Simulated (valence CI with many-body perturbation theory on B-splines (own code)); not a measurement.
## E1 transitions of Es⁹³⁺

Level of theory: configuration interaction combined with many-body perturbation theory (CI+MBPT): four valence electrons over a frozen Dirac-Fock core [He], radial functions for each j: 11 s, 11 p, 9 d, 7 f, 5 g, 2 h, 1 i, with the one-electron correlation potential Σ1 (screened to all orders), the two-electron term Σ2, the three-electron term Σ3, Breit, model QED; selected single and double excitations, second order for the rest (own B-spline code, finite nucleus).

No measured spectrum was set against this ion. As an estimate, large intervals hold to a few tenths of a per cent, small ones and those within an open d or f shell to about a per cent. Among the levels kept, up to 390 cm⁻¹ of a level comes from second order outside the variational space, and about a tenth of that is noise between levels of different J, which matters for small intervals.

Lines 151 to 175 of 175 in falling wavelength, among levels below 29494 eV, chosen from the strongest by gf and those to the six lowest levels. Wavelengths and rates use the calculated energies. Electric multipoles are in the length gauge, E1 and E2 with the static RPA response of the core. Weak lines are less certain than strong ones. Lines between different terms over intervals too small for the method are left out, as are lines whose strength nearly cancels. The highest levels of a list are the least certain.

Levels are named by their leading jj configuration (3d3/2^4 stands for four electrons in 3d with j = 3/2), which in mixed levels can hold well under half, so a name can repeat and another be missing. Letters in brackets count levels of one name in rising energy.

| λ vac (nm) | Upper | Lower | A (s⁻¹) | log gf | Branch % |
| --- | --- | --- | --- | --- | --- |
| 0.05577 | (2s 2p1/2 2p3/2 3p1/2) J=1 [b] | (2s^2 2p1/2 2p3/2) J=1 | 1.18e+15 | -0.78 | 56.9 |
| 0.05577 | (2s 2p1/2 2p3/2 3p1/2) J=2 [c] | (2s^2 2p1/2 2p3/2) J=1 | 3.48e+14 | -1.09 | 26.2 |
| 0.05577 | (2s 2p1/2 2p3/2 3p1/2) J=0 | (2s^2 2p1/2 2p3/2) J=1 | 1.96e+15 | -1.04 | 86.7 |
| 0.05558 | (2s 2p1/2 2p3/2 3p1/2) J=1 [c] | (2s^2 2p1/2 2p3/2) J=2 | 1.11e+15 | -0.81 | 68.2 |
| 0.05555 | (2s 2p1/2 2p3/2 3p1/2) J=1 [c] | (2s^2 2p1/2 2p3/2) J=1 | 2.15e+14 | -1.53 | 13.2 |
| 0.05434 | (2s^2 2p3/2 3p3/2) J=1 | (2s 2p1/2^2 2p3/2) J=1 | 1.19e+13 | -2.80 | 16.8 |
| 0.05426 | (2s 2p1/2^2 4s) J=1 | (2s 2p1/2^2 2p3/2) J=1 | 7.61e+13 | -2.00 | 9.9 |
| 0.05423 | (2s^2 2p3/2 3p3/2) J=2 | (2s 2p1/2^2 2p3/2) J=1 | 6.93e+12 | -2.82 | 10.2 |
| 0.05422 | (2s 2p1/2^2 4s) J=0 | (2s 2p1/2^2 2p3/2) J=1 | 3.72e+14 | -1.79 | 50.1 |
| 0.05403 | (2s^2 2p3/2 3p3/2) J=3 | (2s 2p1/2^2 2p3/2) J=2 | 1.25e+13 | -2.42 | 18.6 |
| 0.05395 | (2s 2p1/2^2 4s) J=1 | (2s 2p1/2^2 2p3/2) J=2 | 3.35e+14 | -1.36 | 43.4 |
| 0.05392 | (2s^2 2p3/2 3p3/2) J=2 | (2s 2p1/2^2 2p3/2) J=2 | 6.51e+12 | -2.85 | 9.6 |
| 0.05390 | (2s^2 2p1/2 4s) J=1 | (2s^2 2p1/2 2p3/2) J=2 | 3.09e+14 | -1.39 | 38.0 |
| 0.05387 | (2s^2 2p1/2 4s) J=0 | (2s^2 2p1/2 2p3/2) J=1 | 3.80e+14 | -1.78 | 51.0 |
| 0.05386 | (2s^2 2p1/2 4s) J=1 | (2s^2 2p1/2 2p3/2) J=1 | 6.40e+13 | -2.08 | 7.9 |
| 0.05281 | (2s^2 2p1/2 3d3/2) J=1 | (2s^2 2p1/2^2) J=0 | 7.25e+15 | -0.04 | 89.0 |
| 0.05262 | (2s^2 2p3/2 3d3/2) J=2 | (2s^2 2p1/2 2p3/2) J=2 | 2.78e+15 | -0.24 | 45.5 |
| 0.05260 | (2s^2 2p3/2 3d3/2) J=3 | (2s^2 2p1/2 2p3/2) J=2 | 5.25e+15 | 0.18 | 95.4 |
| 0.05259 | (2s^2 2p3/2 3d3/2) J=2 | (2s^2 2p1/2 2p3/2) J=1 | 2.70e+15 | -0.25 | 44.3 |
| 0.05258 | (2s^2 2p3/2 3d3/2) J=1 | (2s^2 2p1/2 2p3/2) J=2 | 9.22e+14 | -0.94 | 13.1 |
| 0.05255 | (2s^2 2p3/2 3d3/2) J=1 | (2s^2 2p1/2 2p3/2) J=1 | 4.60e+15 | -0.24 | 65.5 |
| 0.05252 | (2s^2 2p3/2 3d3/2) J=0 | (2s^2 2p1/2 2p3/2) J=1 | 5.51e+15 | -0.64 | 99.5 |
| 0.05200 | (2s 2p1/2^2 3p3/2) J=1 | (2s^2 2p1/2^2) J=0 | 1.29e+15 | -0.81 | 96.8 |
| 0.04307 | (2s^2 2p1/2 4s) J=1 | (2s^2 2p1/2^2) J=0 | 7.53e+13 | -2.20 | 9.2 |
| 0.04229 | (2s 2p1/2^2 4p1/2) J=1 | (2s^2 2p1/2^2) J=0 | 8.18e+14 | -1.18 | 64.4 |

**Question.** How does gf follow from A for the line at 0.05423 nm?

**Answer.** gf = 1.4992 × (2J+1)_upper × A / σ², with σ = 184384043 cm⁻¹ and 2J+1 = 5: gf = 0.00153.

Time and hardware: the run behind this took 3.3 min of wall time on one thread of Arm Neoverse V2. The host was shared, so the time is rough.
